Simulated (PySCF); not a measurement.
PySCF input file for 2-pyridin-2-yl-1,3-thiazole (C8H6N2S), SMILES c1ccc(-c2nccs2)nc1, PBE/def2-SVP. Geometry: PBE0-D3(BJ)/def2-SVP. The values are those of a single conformer: the near-planar one with the two nitrogens on the same side of the inter-ring bond (N,N-syn). The preferred conformer is N,N-anti, with sulfur next to the pyridine nitrogen, and its dipole and other multipoles differ.

```python
import numpy as np
from pyscf import gto, scf, dft, lo
from pyscf.data import radii
from pyscf.prop.polarizability import rks as pol

mol = gto.M(
    atom='''
    C    -3.39381043    0.37981252    0.33802680
    C    -2.86085321   -0.56655081   -0.53273535
    C    -1.47970291   -0.68149745   -0.63196866
    C    -0.67265643    0.16054245    0.14832380
    C     0.79799667    0.08264549    0.08319943
    N     1.61426766    0.81576521    0.78222446
    C     2.91035237    0.51942233    0.50911431
    C     3.11443884   -0.46547022   -0.42254454
    S     1.60465365   -1.04761909   -0.98320018
    N    -1.18606232    1.06698899    0.98242862
    C    -2.50453199    1.16864109    1.07027141
    H    -4.47221970    0.50749993    0.45077339
    H    -3.51211894   -1.20988334   -1.12899649
    H    -1.03318456   -1.41625161   -1.30633361
    H     3.70929801    1.05712298    1.02328268
    H     4.05491136   -0.86611822   -0.79670971
    H    -2.88597942    1.92498390    1.76649167
    ''',
    basis='def2-SVP',
    charge=0,
    spin=0,
    max_memory=1600,
    verbose=4,
)
mf = dft.RKS(mol, xc='pbe').density_fit(auxbasis='def2-universal-jkfit')
mf.grids.level = 3
mf.conv_tol = 1e-10
mf.max_cycle = 100
mf.kernel()
mf.analyze()

# [left out here: the lines that compute and print the populations, bond orders and multipoles]
```

Output:

```
PySCF version 2.14.0

[INPUT] verbose = 4
[INPUT] num. atoms = 17
[INPUT] num. electrons = 84
[INPUT] charge = 0
[INPUT] spin (= nelec alpha-beta = 2S) = 0
[INPUT] symmetry False subgroup None
[INPUT] Mole.unit = angstrom
[INPUT] Symbol           X                Y                Z      unit          X                Y                Z       unit  Magmom
[INPUT]  1 C     -3.393810430000   0.379812520000   0.338026800000 AA   -6.413372231392   0.717741641481   0.638778074763 Bohr   0.0
[INPUT]  2 C     -2.860853210000  -0.566550810000  -0.532735350000 AA   -5.406229049483  -1.070625866550  -1.006723908374 Bohr   0.0
[INPUT]  3 C     -1.479702910000  -0.681497450000  -0.631968660000 AA   -2.796233245622  -1.287843535089  -1.194247686708 Bohr   0.0
[INPUT]  4 C     -0.672656430000   0.160542450000   0.148323800000 AA   -1.271136428628   0.303381261867   0.280291359755 Bohr   0.0
[INPUT]  5 C      0.797996670000   0.082645490000   0.083199430000 AA    1.507995154615   0.156177341530   0.157224136420 Bohr   0.0
[INPUT]  6 N      1.614267660000   0.815765210000   0.782224460000 AA    3.050523769143   1.541572828848   1.478189997336 Bohr   0.0
[INPUT]  7 C      2.910352370000   0.519422330000   0.509114310000 AA    5.499768905279   0.981565946683   0.962086611997 Bohr   0.0
[INPUT]  8 C      3.114438840000  -0.465470220000  -0.422544540000 AA    5.885436439308  -0.879611234941  -0.798493456030 Bohr   0.0
[INPUT]  9 S      1.604653650000  -1.047619090000  -0.983200180000 AA    3.032355923284  -1.979713162966  -1.857979065823 Bohr   0.0
[INPUT] 10 N     -1.186062320000   1.066988990000   0.982428620000 AA   -2.241332951466   2.016316969026   1.856521028734 Bohr   0.0
[INPUT] 11 C     -2.504531990000   1.168641090000   1.070271410000 AA   -4.732879531312   2.208411598013   2.022519843852 Bohr   0.0
[INPUT] 12 H     -4.472219700000   0.507499930000   0.450773390000 AA   -8.451270401885   0.959035875936   0.851838251342 Bohr   0.0
[INPUT] 13 H     -3.512118940000  -1.209883340000  -1.128996490000 AA   -6.636942913498  -2.286348155274  -2.133494161695 Bohr   0.0
[INPUT] 14 H     -1.033184560000  -1.416251610000  -1.306333610000 AA   -1.952435854529  -2.676327666374  -2.468612750214 Bohr   0.0
[INPUT] 15 H      3.709298010000   1.057122980000   1.023282680000 AA    7.009557353294   1.997672912184   1.933724013211 Bohr   0.0
[INPUT] 16 H      4.054911360000  -0.866118220000  -0.796709710000 AA    7.662671929788  -1.636726227296  -1.505563152682 Bohr   0.0
[INPUT] 17 H     -2.885979420000   1.924983900000   1.766491670000 AA   -5.453710704931   3.637692365197   3.338185457626 Bohr   0.0

nuclear repulsion = 626.657828237047
number of shells = 86
number of NR pGTOs = 318
number of NR cGTOs = 188
basis = def2-SVP
ecp = {}


[settings echo left out]
init E= -816.672543877175
  HOMO = -0.265327171196837  LUMO = -0.144668031511107  gap/eV = 3.28330
cycle= 1 E= -814.962102046886  delta_E= 1.71  |g|= 0.537  |ddm|= 5.36
  HOMO = -0.116015440610208  LUMO = -0.0436541215870259  gap/eV = 1.96905
cycle= 2 E= -814.629351713234  delta_E= 0.333  |g|= 1.25  |ddm|= 2.71
  HOMO = -0.190028929213632  LUMO = -0.0730324459818088  gap/eV = 3.18364
cycle= 3 E= -815.019066333773  delta_E= -0.39  |g|= 0.302  |ddm|= 2.12
  HOMO = -0.206467296215525  LUMO = -0.0890454566895156  gap/eV = 3.19521
cycle= 4 E= -815.04195356947  delta_E= -0.0229  |g|= 0.0919  |ddm|= 0.456
  HOMO = -0.210744311788463  LUMO = -0.0916166374592451  gap/eV = 3.24163
cycle= 5 E= -815.043577250465  delta_E= -0.00162  |g|= 0.0484  |ddm|= 0.16
  HOMO = -0.206593683050246  LUMO = -0.0891770681682025  gap/eV = 3.19507
cycle= 6 E= -815.044116277  delta_E= -0.000539  |g|= 0.0228  |ddm|= 0.0803
  HOMO = -0.208284589668751  LUMO = -0.0894711111498236  gap/eV = 3.23308
cycle= 7 E= -815.044259623042  delta_E= -0.000143  |g|= 0.00651  |ddm|= 0.0325
  HOMO = -0.208115730641183  LUMO = -0.0894756130326386  gap/eV = 3.22836
cycle= 8 E= -815.044269512638  delta_E= -9.89e-06  |g|= 0.00161  |ddm|= 0.0082
  HOMO = -0.208091927932846  LUMO = -0.0895224542073478  gap/eV = 3.22644
cycle= 9 E= -815.044270216328  delta_E= -7.04e-07  |g|= 0.000521  |ddm|= 0.00255
  HOMO = -0.208110664062206  LUMO = -0.0895223883714515  gap/eV = 3.22695
cycle= 10 E= -815.044270277501  delta_E= -6.12e-08  |g|= 0.000247  |ddm|= 0.000774
  HOMO = -0.208099797802068  LUMO = -0.0895222466609349  gap/eV = 3.22666
cycle= 11 E= -815.044270290728  delta_E= -1.32e-08  |g|= 0.000103  |ddm|= 0.000394
  HOMO = -0.208102964061858  LUMO = -0.0895183366029926  gap/eV = 3.22685
cycle= 12 E= -815.044270293424  delta_E= -2.7e-09  |g|= 3.42e-05  |ddm|= 0.000158
  HOMO = -0.20810067752201  LUMO = -0.0895187532919413  gap/eV = 3.22678
cycle= 13 E= -815.0442702937  delta_E= -2.76e-10  |g|= 1.12e-05  |ddm|= 4.9e-05
  HOMO = -0.208101586616481  LUMO = -0.0895192023299187  gap/eV = 3.22679
cycle= 14 E= -815.044270293729  delta_E= -2.86e-11  |g|= 5.02e-06  |ddm|= 1.75e-05
  HOMO = -0.208101665999461  LUMO = -0.0895190181950181  gap/eV = 3.22680
[...]
pop of  3 C 3dyz          0.00150
pop of  3 C 3dz^2         0.00134
pop of  3 C 3dxz          0.00127
pop of  3 C 3dx2-y2       0.00189
pop of  4 C 1s            1.99982
pop of  4 C 2s            0.98538
pop of  4 C 3s            0.00785
pop of  4 C 2px           1.00955
pop of  4 C 2py           0.98355
pop of  4 C 2pz           0.99099
pop of  4 C 3px           0.00419
pop of  4 C 3py           0.00654
pop of  4 C 3pz           0.00604
pop of  4 C 3dxy          0.00170
pop of  4 C 3dyz          0.00208
pop of  4 C 3dz^2         0.00161
pop of  4 C 3dxz          0.00166
pop of  4 C 3dx2-y2       0.00243
pop of  5 N 1s            1.99986
pop of  5 N 2s            1.37129
pop of  5 N 3s            0.00982
pop of  5 N 2px           1.13435
pop of  5 N 2py           1.34641
pop of  5 N 2pz           1.32468
pop of  5 N 3px           0.00863
pop of  5 N 3py           0.00341
pop of  5 N 3pz           0.00317
pop of  5 N 3dxy          0.00170
pop of  5 N 3dyz          0.00292
pop of  5 N 3dz^2         0.00158
pop of  5 N 3dxz          0.00157
pop of  5 N 3dx2-y2       0.00134
pop of  6 C 1s            1.99982
pop of  6 C 2s            0.96434
pop of  6 C 3s            0.00662
pop of  6 C 2px           0.97021
pop of  6 C 2py           1.03239
pop of  6 C 2pz           1.03261
pop of  6 C 3px           0.00917
pop of  6 C 3py           0.00625
pop of  6 C 3pz           0.00568
pop of  6 C 3dxy          0.00160
pop of  6 C 3dyz          0.00130
pop of  6 C 3dz^2         0.00098
pop of  6 C 3dxz          0.00156
pop of  6 C 3dx2-y2       0.00168
pop of  7 C 1s            1.99983
pop of  7 C 2s            1.03402
pop of  7 C 3s            0.00524
pop of  7 C 2px           1.03097
pop of  7 C 2py           1.07890
pop of  7 C 2pz           1.08191
pop of  7 C 3px           0.00609
pop of  7 C 3py           0.00486
pop of  7 C 3pz           0.00467
pop of  7 C 3dxy          0.00138
pop of  7 C 3dyz          0.00124
pop of  7 C 3dz^2         0.00092
pop of  7 C 3dxz          0.00133
pop of  7 C 3dx2-y2       0.00150
pop of  8 S 1s            1.99999
pop of  8 S 2s            1.99976
pop of  8 S 3s            1.67963
pop of  8 S 4s            0.00609
pop of  8 S 2px           1.99979
pop of  8 S 2py           1.99985
pop of  8 S 2pz           1.99986
pop of  8 S 3px           1.04619
pop of  8 S 3py           1.48628
pop of  8 S 3pz           1.49998
pop of  8 S 4px           0.00995
pop of  8 S 4py           0.00289
pop of  8 S 4pz           0.00269
pop of  8 S 3dxy          0.00814
pop of  8 S 3dyz          0.00622
pop of  8 S 3dz^2         0.00439
pop of  8 S 3dxz          0.00809
pop of  8 S 3dx2-y2       0.00469
pop of  9 N 1s            1.99986
pop of  9 N 2s            1.36349
pop of  9 N 3s            0.01060
pop of  9 N 2px           1.28784
pop of  9 N 2py           1.27708
pop of  9 N 2pz           1.25328
pop of  9 N 3px           0.00832
pop of  9 N 3py           0.00429
pop of  9 N 3pz           0.00378
pop of  9 N 3dxy          0.00132
pop of  9 N 3dyz          0.00235
pop of  9 N 3dz^2         0.00144
pop of  9 N 3dxz          0.00125
pop of  9 N 3dx2-y2       0.00215
pop of  10 C 1s           1.99982
pop of  10 C 2s           0.96180
pop of  10 C 3s           0.00669
pop of  10 C 2px          0.94612
pop of  10 C 2py          1.02684
pop of  10 C 2pz          1.01624
pop of  10 C 3px          0.01295
pop of  10 C 3py          0.00459
pop of  10 C 3pz          0.00403
pop of  10 C 3dxy         0.00194
pop of  10 C 3dyz         0.00112
pop of  10 C 3dz^2        0.00072
pop of  10 C 3dxz         0.00182
pop of  10 C 3dx2-y2      0.00142
pop of  11 H 1s           0.87710
pop of  11 H 2s           0.00847
pop of  11 H 2px          0.00110
pop of  11 H 2py          0.00020
pop of  11 H 2pz          0.00021
pop of  12 H 1s           0.87657
pop of  12 H 2s           0.00832
pop of  12 H 2px          0.00044
pop of  12 H 2py          0.00050
pop of  12 H 2pz          0.00046
pop of  13 H 1s           0.88131
pop of  13 H 2s           0.00810
pop of  13 H 2px          0.00025
pop of  13 H 2py          0.00071
pop of  13 H 2pz          0.00064
pop of  14 H 1s           0.86879
pop of  14 H 2s           0.00916
pop of  14 H 2px          0.00064
pop of  14 H 2py          0.00052
pop of  14 H 2pz          0.00050
pop of  15 H 1s           0.85374
pop of  15 H 2s           0.00939
pop of  15 H 2px          0.00096
pop of  15 H 2py          0.00034
pop of  15 H 2pz          0.00034
pop of  16 H 1s           0.88247
pop of  16 H 2s           0.00879
pop of  16 H 2px          0.00028
pop of  16 H 2py          0.00072
pop of  16 H 2pz          0.00064
 [note: PySCF takes these on meta-Lowdin orbitals]
 ** Mulliken atomic charges  **
charge of    0C =     -0.12487
charge of    1C =     -0.07792
charge of    2C =     -0.12899
charge of    3C =      0.10221
charge of    4C =     -0.00337
charge of    5N =     -0.21072
charge of    6C =     -0.03419
charge of    7C =     -0.25285
charge of    8S =      0.23552
charge of    9N =     -0.21704
charge of   10C =      0.01389
charge of   11H =      0.11293
charge of   12H =      0.11370
charge of   13H =      0.10899
charge of   14H =      0.12039
charge of   15H =      0.13523
charge of   16H =      0.10711
Dipole moment(X, Y, Z, Debye): -0.70188, -1.85254, -1.73020
Mulliken charges [-0.0123  0.0604 -0.0416  0.0571 -0.1469 -0.0446  0.0687 -0.0853  0.0912
 -0.0506  0.0313  0.0027  0.0014  0.002   0.0138  0.0412  0.0114] spin [0. 0. 0. 0. 0. 0. 0. 0. 0. 0. 0. 0. 0. 0. 0. 0. 0.]
lowdin charges [-0.0455 -0.0028 -0.0413 -0.0213 -0.1563 -0.0651 -0.037  -0.2098  0.4211
 -0.0445  0.0162  0.0347  0.0364  0.0264  0.0301  0.0335  0.0251] spin [0. 0. 0. 0. 0. 0. 0. 0. 0. 0. 0. 0. 0. 0. 0. 0. 0.]
meta_lowdin charges [-0.1249 -0.0779 -0.129   0.1022 -0.0034 -0.2107 -0.0342 -0.2529  0.2355
 -0.217   0.0139  0.1129  0.1137  0.109   0.1204  0.1352  0.1071] spin [0. 0. 0. 0. 0. 0. 0. 0. 0. 0. 0. 0. 0. 0. 0. 0. 0.]
IAO charges [-0.1688 -0.1168 -0.1692  0.1097 -0.0245 -0.229  -0.0612 -0.3281  0.3051
 -0.235  -0.0071  0.1517  0.1518  0.1457  0.1584  0.1721  0.1452] spin [0. 0. 0. 0. 0. 0. 0. 0. 0. 0. 0. 0. 0. 0. 0. 0. 0.]
bond order C1-C2: Mayer 1.399, Wiberg (Lowdin) 1.458
bond order C2-C3: Mayer 1.434, Wiberg (Lowdin) 1.483
bond order C1-C4: Mayer 0.084, Wiberg (Lowdin) 0.110
bond order C3-C4: Mayer 1.350, Wiberg (Lowdin) 1.384
bond order C4-C5: Mayer 1.012, Wiberg (Lowdin) 1.110
bond order C5-N6: Mayer 1.727, Wiberg (Lowdin) 1.732
bond order C5-C7: Mayer 0.048, Wiberg (Lowdin) 0.132
bond order N6-C7: Mayer 1.362, Wiberg (Lowdin) 1.450
bond order C5-C8: Mayer 0.095, Wiberg (Lowdin) 0.162
bond order N6-C8: Mayer 0.008, Wiberg (Lowdin) 0.100
bond order C7-C8: Mayer 1.510, Wiberg (Lowdin) 1.638
bond order C5-S9: Mayer 1.113, Wiberg (Lowdin) 1.266
bond order N6-S9: Mayer 0.129, Wiberg (Lowdin) 0.198
bond order C7-S9: Mayer 0.060, Wiberg (Lowdin) 0.163
bond order C8-S9: Mayer 1.183, Wiberg (Lowdin) 1.346
bond order C2-N10: Mayer 0.079, Wiberg (Lowdin) 0.103
bond order C4-N10: Mayer 1.534, Wiberg (Lowdin) 1.537
bond order C1-C11: Mayer 1.359, Wiberg (Lowdin) 1.451
bond order C3-C11: Mayer 0.076, Wiberg (Lowdin) 0.116
bond order C4-C11: Mayer 0.040, Wiberg (Lowdin) 0.103
bond order N10-C11: Mayer 1.548, Wiberg (Lowdin) 1.631
bond order C1-H12: Mayer 0.965, Wiberg (Lowdin) 0.929
bond order C2-H13: Mayer 0.970, Wiberg (Lowdin) 0.927
bond order C3-H14: Mayer 0.948, Wiberg (Lowdin) 0.921
bond order C7-H15: Mayer 0.981, Wiberg (Lowdin) 0.938
bond order C8-H16: Mayer 0.959, Wiberg (Lowdin) 0.959
bond order C11-H17: Mayer 0.963, Wiberg (Lowdin) 0.932
dipole / D [-0.7019 -1.8525 -1.7302] traceless quadrupole (Buckingham) / D A [[18.8333 -1.8784 -1.6368]
 [-1.8784 -9.2486  1.8428]
 [-1.6368  1.8428 -9.5847]]
ESP charges [-0.6161  0.3645 -0.6989  0.7832  0.0601 -0.3396  0.0819 -0.2453 -0.003
 -0.7105  0.5318  0.2005  0.0581  0.2169  0.1102  0.1912  0.0151]
Isotropic polarizability 116.203333132
Polarizability anisotropy 106.216748734
 [note: PySCF takes this anisotropy from the diagonal elements alone. The tensor is not diagonal in this frame (xy -7.53, xz -6.35, yz 32.54 bohr^3), so the true, rotation-invariant anisotropy is larger]
```

The run converged.
